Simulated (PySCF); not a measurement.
Mapped SMILES: `[CH2:1]=[C:2]([SiH3:3])[Si:4]([CH3:5])([CH3:6])[CH3:7]`. Hydrogens are named by the atom that carries them. Ha(C1) is cis to Si3; Hb(C1) is trans to Si3.

In vacuum, no relativistic terms, single conformer, one averaged value for each set of equivalent atoms. Geometry from GFN2-xTB; PBE0/pcSseg-1 with gauge-including orbitals; PySCF 2.14.

Chemical shifts δ = σref − σ; $^{13}$C and $^{1}$H and $^{29}$Si against TMS, all at this level.

```tsv
atoms	nucleus	count	δ (ppm)
Ha(C1)	$^{1}$H	1	6.76
Si3	$^{29}$Si	1	-68.3
H(Si3)	$^{1}$H	3	?
Hb(C1)	$^{1}$H	1	6.54
C5/C6/C7	$^{13}$C	3	-0.8
C1	$^{13}$C	1	150.9
H(C5)/H(C6)/H(C7)	$^{1}$H	9	0.15
Si4	$^{29}$Si	1	?
C2	$^{13}$C	1	?
```

Question: Complete the table.

Answer: 
- C2: 155.7 ppm, fully substituted alkene carbon; the olefinic region
- H(Si3): 4.24 ppm, hydrogen on a silicon bonded to C
- Si4: -2.2 ppm, silicon bonded to 4 C

Shifts are as computed. Against solution values, carbons near 30 ppm lie about +3 ppm off and those near 130 ppm about +5 ppm. Of 1309 compounds with measured shifts, 239 miss one by over three times the rms of a fit or turn the order of signals round; such compounds aren't used in these exercises.

The PBE0/pcSseg-1 NMR shielding run behind this (21 atoms in its input) took 64 s (wall time) on one thread of Arm Neoverse N1, with a peak memory of 0.93 GiB. The host was shared with other jobs.
